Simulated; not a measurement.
The numbers below are computed, except where a source is named.
Db III, configuration [Rn] 5f14 6d2 7d1 (not the ground configuration). Code: a radial shooting solver on a logarithmic mesh with Libxc functionals. Model: scalar-relativistic Kohn-Sham, exchange-only LDA, spin-polarised, spherical densities, finite nucleus; open shells are filled with parallel spins first (spin-orbit coupling, left out, can overturn this in heavy ions); Fermi nuclear charge, rms radius 5.96 fm (estimated from 0.836 A^(1/3) + 0.57 fm).

Local quantities along the radius. ELF = 1/(1 + alpha^2) is the electron localisation function; alpha = (tau - tau_W)/tau_unif compares the Pauli kinetic energy density with that of the uniform gas (summed over spins); -r V(r) is the screened charge that the Kohn-Sham potential of spin up presents (atomic units). tau is taken from the large components.

r (bohr)	ELF	alpha	-r V(r)
0.0005655	1.000	0.01351	104.5
0.000669	1.000	0.01476	104.5
0.0007913	1.000	0.01627	104.4
0.0009361	1.000	0.01811	104.2
0.001107	1.000	0.02039	104.1
0.00131	0.999	0.02326	103.9
0.00155	0.999	0.02693	103.7
0.001833	0.999	0.03170	103.5
0.002168	0.999	0.03806	103.2
0.002565	0.998	0.04673	102.9
0.003059	0.996	0.05956	102.5
0.003618	0.994	0.07736	102.1
0.00428	0.989	0.1038	101.5
0.005063	0.980	0.1445	101.0
0.005989	0.958	0.2087	100.3
0.007085	0.911	0.3121	99.49
0.008381	0.814	0.4779	98.59
0.009914	0.653	0.7295	97.56
0.01173	0.473	1.055	96.38
0.01387	0.358	1.340	95.04
0.01641	0.340	1.393	93.52
0.01941	0.419	1.177	91.80
0.02297	0.563	0.8810	89.86
0.02717	0.692	0.6678	87.69
0.03214	0.749	0.5785	85.26
0.03801	0.723	0.6195	82.57
0.04497	0.596	0.8230	79.61
0.0532	0.419	1.177	76.37
0.06293	0.349	1.365	72.84
0.07444	0.450	1.106	69.03
0.08806	0.623	0.7785	64.96
0.105	0.698	0.6579	60.44
0.1242	0.606	0.8059	55.94
0.1469	0.395	1.237	51.28
0.1738	0.342	1.388	46.51
0.2056	0.528	0.9455	41.71
0.2432	0.692	0.6673	36.97
0.2877	0.681	0.6850	32.42
0.3403	0.479	1.042	28.15
0.4026	0.292	1.557	24.14
0.4763	0.415	1.187	20.36
0.5634	0.619	0.7845	16.84
0.6665	0.628	0.7701	13.65
0.7884	0.534	0.9338	10.92
0.9326	0.465	1.073	8.695
1.103	0.478	1.045	6.963
1.305	0.522	0.9577	5.670
1.544	0.514	0.9728	4.743
1.826	0.421	1.173	4.097
2.16	0.270	1.646	3.643
2.555	0.126	2.638	3.307
3.023	0.037	5.071	3.047
3.605	0.016	7.948	2.860
4.264	0.033	5.410	2.772
5.044	0.079	3.404	2.716
5.967	0.096	3.070	2.645
7.058	0.065	3.800	2.540
8.35	0.025	6.266	2.408
9.877	0.005	13.94	2.271
11.68	0.001	43.07	2.154
13.82	0.000	191.8	2.073

On this mesh the ELF has minima near r = 0.016, 0.063, 0.17, 0.40, 0.93, 3.6 bohr, which separate the shells, and maxima near 0.032 (0.75), 0.11 (0.70), 0.24 (0.69), 0.67 (0.63), 1.3 (0.52).

Self-consistent cycle (total energy in hartree, residual of the potential): 1: -39394.76214, 3e+01; 2: -39416.46564, 1e+01; 3: -39417.88970, 2e+00; 4: -39416.74230, 6e-01; 5: -39416.82778, 9e-02; 6: -39416.82551, 3e-02; 7: -39416.82673, 1e-02; 8: -39416.82674, 1e-03; 9: -39416.82676, 3e-04; 10: -39416.82676, 8e-05; 11: -39416.82676, 5e-06; 12: -39416.82676, 7e-07; 13: -39416.82676, 3e-07; 14: -39416.82676, 3e-08; 15: -39416.82676, 1e-08.

The run behind this needed 0.47 s on one thread (processor not recorded).
